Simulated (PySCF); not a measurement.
**Unknown compound**

The spectra below were simulated for a compound C$_{8}$H$_{14}$N$_{2}$.

¹H NMR (400 MHz, computed): δ 7.19 (s, 1H), 3.92 (s, 3H), 2.93 (sept, 1H), 2.27 (s, 3H), 1.34 (d, 6H).

¹³C{¹H} NMR (computed): δ 146.5 (C), 143.0 (CH), 118.0 (C), 38.5 (CH3), 30.7 (CH), 22.6 (CH3, 2C), 13.0 (CH3).

[PySCF 2.14: geometry: GFN2-xTB; shielding tensors at PBE0/pcSseg-1 (GIAO); no relativistic terms; a single conformation; one averaged value for each set of equivalent atoms; gas phase]

Chemical shifts δ = σref − σ; ¹H and ¹³C against TMS, all at this level.

Problem. Which of these isomers gave the spectra?
A. C[C@H]1C=NN(C2CCC2)C1
B. C=C/C(C)=N\N=C(/C)CC
C. C=CN(CC)/N=C\C1CC1
D. C=CCN/N=C(/C)C1CC1
E. Cc1cnn(C)c1C(C)C
F. Cc1cnn(C(C)(C)C)c1

Solution. E. 

Rings plus π bonds: 3 (1 ring in the answer). 7 carbon signals for 8 carbons: some carbons are equivalent by symmetry or fast rotation. Carbon types of the structure: 2 × C, 2 × CH, 4 × CH3, which accounts for all hydrogens. δC 146.5: substituted aromatic carbon next to a ring nitrogen. δC 143.0: aromatic CH next to a ring nitrogen; the adjacent pyridine-type nitrogen withdraws density from it. δC 118.0: substituted aromatic carbon. δC 13.0: methyl carbon on an aromatic ring; aliphatic region, no heteroatom directly attached. δH 7.19: hydrogen on an aromatic CH next to a ring nitrogen; the ring current deshields protons in the ring plane.

The others: C=C/C(C)=N\N=C(/C)CC would give 8 carbon signals, not 7; Cc1cnn(C(C)(C)C)c1 would give 6 carbon signals, not 7; C=CN(CC)/N=C\C1CC1 would give 9 signals for carbon-bound and other non-exchanging H, not 5; C=CCN/N=C(/C)C1CC1 would give 8 signals for carbon-bound and other non-exchanging H, not 5; C[C@H]1C=NN(C2CCC2)C1 would give 8 carbon signals, not 7.

Shifts are as computed. Against solution values, carbons near 30 ppm lie about +3 ppm off and those near 130 ppm about +5 ppm. Of 1211 compounds with measured shifts, 218 miss one by over three times the rms of a fit or turn the order of signals round; such compounds aren't used in these exercises. Multiplicities follow the n + 1 count of equivalent neighbours, as no J values were calculated; m marks all less simple cases, F and P coupling included.

Run times: 6 timed runs behind this (PBE0/pcSseg-1 NMR shielding; inputs of 24 atoms) took 61 s to 2.4 min of wall time each (median 94 s), on one thread of Arm Neoverse V1 (where recorded). Some hosts were shared, so the times are rough.
